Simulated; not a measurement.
The numbers below are computed, except where a source is named.
All-electron atom: P3+ in [Ne] 3p2 (not the ground configuration).

Code: a radial shooting solver on a logarithmic mesh with Libxc functionals. Model: scalar-relativistic Kohn-Sham, SCAN, spin-polarised, spherical densities, finite nucleus; open shells are filled with parallel spins first; meta-GGA in the generalised Kohn-Sham scheme; Fermi nuclear charge, rms radius 3.1889 fm.

Energy parts (Ry):
part                       energy
total                  -678.44893
kinetic                 680.76329
electron-nucleus      -1583.46682
Hartree                 268.64835
exchange-correlation    -44.39376

Orbitals (lengths in bohr, moments of r in powers of bohr; <r^-3> diverges for s and p1/2; r(max) is where P^2 peaks; r(90%) holds 90 % of the orbital's charge):
\begin{tabular}{lrrrrrr}
orbital & occ. & eigenvalue (Ry) & <r^2> & <r^-3> & r(max) & r(90%) \\ \hline
1s up & 1 & -157.2016 & 0.01446 & - & 0.06766 & 0.185 \\
1s down & 1 & -157.1648 & 0.01445 & - & 0.06765 & 0.185 \\
2s up & 1 & -16.12369 & 0.3171 & - & 0.4174 & 0.809 \\
2s down & 1 & -16.10028 & 0.3171 & - & 0.4179 & 0.810 \\
2p up & 3 & -12.35301 & 0.2907 & 64.10 & 0.3537 & 0.804 \\
2p down & 3 & -12.30478 & 0.2893 & 63.99 & 0.3544 & 0.802 \\
3p up & 2 & -2.77379 & 3.802 & 6.488 & 1.599 & 2.72 \\
\end{tabular}

The highest occupied level is 3p up at -37.739 eV. Summed over all electrons, <r^2> = 10.01 bohr^2, which gives a Langevin (diamagnetic) susceptibility term of -7.93 x 10^-6 cm^3/mol.

Cost: the calculation behind this took 0.15 s (wall time) on one thread (processor not recorded).
